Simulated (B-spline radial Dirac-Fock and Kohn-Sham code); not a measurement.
**Scattering functions of Mt⁷²⁺**

System: the Mt⁷²⁺ ion, configuration [Kr] 4d1 (predicted ground configuration).

The computed values come from an atomic code on a B-spline grid: relativistic Hartree-Fock (Dirac-Fock) wave functions, averaged over the configuration. f₀ is the Fourier transform of the spherical electron density, S the Waller-Hartree incoherent function, and s = sin θ/λ.

| s (Å⁻¹) | f₀ | S |
| --- | --- | --- |
| 0 | 37.000 | 0.000 |
| 0.05 | 36.984 | 0.015 |
| 0.1 | 36.938 | 0.061 |
| 0.15 | 36.860 | 0.138 |
| 0.2 | 36.751 | 0.244 |
| 0.25 | 36.613 | 0.379 |
| 0.3 | 36.445 | 0.541 |
| 0.35 | 36.248 | 0.730 |
| 0.4 | 36.023 | 0.943 |
| 0.45 | 35.771 | 1.180 |
| 0.5 | 35.494 | 1.438 |
| 0.6 | 34.865 | 2.012 |
| 0.7 | 34.149 | 2.649 |
| 0.8 | 33.356 | 3.335 |
| 0.9 | 32.498 | 4.054 |
| 1 | 31.588 | 4.796 |
| 1.1 | 30.638 | 5.548 |
| 1.2 | 29.661 | 6.302 |
| 1.4 | 27.672 | 7.793 |
| 1.6 | 25.704 | 9.235 |
| 1.8 | 23.821 | 10.614 |
| 2 | 22.067 | 11.923 |
| 2.5 | 18.368 | 14.855 |
| 3 | 15.576 | 17.266 |
| 3.5 | 13.411 | 19.232 |
| 4 | 11.621 | 20.914 |
| 5 | 8.775 | 23.801 |
| 6 | 6.850 | 26.199 |

f₀ starts at the number of electrons, 37, and has fallen to half at s ≈ 2.48 Å⁻¹. The sum of ⟨r²⟩ over the electrons is 0.8485 bohr².
